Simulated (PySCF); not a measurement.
**Levels of Cm(83+) from EOM-EA-GCCSD**

Reference: closed-shell Cm(84+), [Ne] 3s2; one electron is added. Calculated with PySCF 2.14, two-component X2C-1e with screened spin-orbit coupling, an uncontracted even-tempered set (17 s from 13 bohr⁻², ratio 2.6; 15 p from 17 bohr⁻², ratio 2.6; 6 d from 17 bohr⁻², ratio 2.8; 4 f from 230 bohr⁻², ratio 2.8); frozen 1s2; the 50 highest virtual spinors dropped; of the others 56 kept and the rest restored at second order. No Breit or QED terms. Binding energies in eV.

| level | Koopmans | second order | EOM-CCSD |
| --- | --- | --- | --- |
| 3p1/2 | 12960.6 | 12961.7 | 12960.7 |
| 3p3/2 | 11634.8 | 11637.5 | 11637.7 |
| 3d3/2 | 11320.1 | 11334.0 | 11298.9 |
| 3d5/2 | 11048.9 | 11046.0 | 11048.8 |

Electric-dipole lines between these computed levels:

```json
{"lower": "3p1/2", "upper": "3d3/2", "ΔE (eV)": "1661.8", "vacuum wavelength (nm)": "0.7461"}
{"lower": "3p3/2", "upper": "3d3/2", "ΔE (eV)": "338.81", "vacuum wavelength (nm)": "3.659"}
{"lower": "3p3/2", "upper": "3d5/2", "ΔE (eV)": "588.94", "vacuum wavelength (nm)": "2.105"}
```

In EOM-CCSD the overlap with the one-orbital guess is low for 3d3/2 (weight 0.66). That can mean mixing with two-particle, one-hole states, where second order and EOM-CCSD lose accuracy, or only a rotation among the degenerate components of the shell; the terms of those configurations are not listed.

For comparison, the ionisation energy of Cm(83+) is 12950 ± 190 eV (theoretical estimate listed by NIST; NIST Atomic Spectra Database, ionization energies).

Only part of the computed levels is shown.
